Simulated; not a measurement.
Born–Oppenheimer molecular dynamics of ClH5MgOSi (9 atoms, charge 0, multiplicity 1). It starts at the highest image of a converged band, a first-order saddle point between two minima.

Computed with RKS B3LYP-D4/def2-SVP.

```json
{
  "ensemble": "NVE (velocity Verlet)",
  "time step": "0.5 fs",
  "steps asked": "200",
  "starting velocities drawn for": "100 K",
  "seed": "5410"
}
```

First frame:

```xyz
9
Properties=species:S:1:pos:R:3
Mg -1.175 -0.788 -0.704
O -0.987 -1.044 1.148
Cl -2.186 -1.176 -2.624
H -0.060 -0.231 0.844
Si 1.082 0.886 -0.083
H -1.165 -1.381 2.035
H 2.048 0.308 -1.073
H 1.879 1.261 1.128
H 0.564 2.164 -0.670
```

(1) What does the run give?

(2) What happens to the structure?

(3) How do temperature and energy run in time?

Answers

(1) The run went to its last step.

```yaml
steps_done: 200
time_covered: 100 fs
mean_temperature_over_the_second_half: 1031 K
spread_of_the_potential_energy_over_the_second_half: 4.8 meV per atom
mean_potential_energy_of_the_second_half_above_the_start: -93.6 meV per atom
```

The conserved energy stayed within 0.13 meV per atom of its start (net change -0.05 meV per atom), so the integration is sound. The system heated up, since it started high on the potential surface and ran downhill. A run of 0.1 ps of so small a system gives no equilibrium averages. The orbitals stay closed-shell, which can raise the energy where a bond breaks towards radicals; this wasn't checked here.

(2) The step under study would form Mg1–Si5, O2–H4 and break Mg1–O2, H4–Si5. These pairs go: Mg1–Si5 2.88 → 4.78 Å, O2–H4 1.27 → 4.16 Å, Mg1–O2 1.88 → 1.83 Å, H4–Si5 1.85 → 1.47 Å. In the last frame they stand as before the step (other bonds may differ from the relaxed reactants and products). Also parted: Mg1–H4 1.99 → 3.37 Å. It ends as ClHMgO + H4Si. Pairs count as bonded within 1.25 times the sum of covalent radii (0.12 Å more for H–H). The details hang on the random start.

(3) 
```
time (fs)  T (K)  potential energy less start (eV)  conserved less start (meV/atom)
      0.0    100                             0.000                             0.00
      5.0     99                             0.001                             0.02
     10.0    218                            -0.107                            -0.01
     15.0    266                            -0.149                             0.06
     20.0    353                            -0.228                             0.06
     25.0    577                            -0.432                            -0.09
     30.0    806                            -0.640                            -0.12
     35.0    837                            -0.667                             0.01
     40.0    859                            -0.686                             0.06
     45.0    972                            -0.789                            -0.03
     50.0    985                            -0.801                             0.02
     55.0   1013                            -0.826                             0.02
     60.0   1108                            -0.912                            -0.06
     65.0   1051                            -0.860                             0.02
     70.0   1058                            -0.867                             0.00
     75.0   1058                            -0.867                            -0.04
     80.0    957                            -0.775                             0.03
     85.0   1060                            -0.869                            -0.06
     90.0   1050                            -0.860                            -0.05
     95.0    931                            -0.751                             0.06
    100.0   1042                            -0.853                            -0.05
```

The run took 6.4 min on 2 threads of Arm Neoverse V2, with other jobs on the host, peak memory 0.18 GiB.
